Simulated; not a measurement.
Values are calculated unless marked as measured or tabulated.
Po61+, 23 electrons, occupied as [Ar] 3d5. Code: a radial shooting solver on a logarithmic mesh with Libxc functionals. Model: Dirac Kohn-Sham, LB94 model potential, spin-unpolarised, spherical densities, finite nucleus; open shells fill j = l - 1/2 first; Fermi nuclear charge, rms radius 5.5628 fm.

Normalised radial functions P(r) = r R(r) (large component), r in bohr:

```
   r/bohr * 2p3/2, o 3d3/2, + 3d5/2 (the largest magnitude, 3.8, reaches the edge; | marks zero, & curves that meet)
 0.001208 &
 0.001717 &*
 0.002442 &*
 0.003472 & *
 0.004936 &   *
 0.007019 &       *
 0.009981 +o           *
  0.01419 |&                    *
  0.02018 |  &                             *
  0.02869 |     +o                                      *
   0.0408 |           +o                                         *
  0.05801 |                    + o                              *
  0.08249 |                               + o      *
   0.1173 |                    *                 &
   0.1668 |     *                           &
   0.2371 |*                o+
   0.3372 *    o+
   0.4794 *&
   0.6817 &
   0.9694 &
```

2p3/2: eigenvalue -17977.0 eV, 0 radial nodes, <r> = 0.0616 bohr, 90 % of the charge inside 0.0998 bohr. 3d3/2: eigenvalue -6673.6 eV, 0 radial nodes, <r> = 0.142 bohr, 90 % of the charge inside 0.219 bohr. 3d5/2: eigenvalue -6536.8 eV, 0 radial nodes, <r> = 0.147 bohr, 90 % of the charge inside 0.225 bohr.

Time and hardware: the run behind this needed 0.06 s of wall time on one thread (processor not recorded).
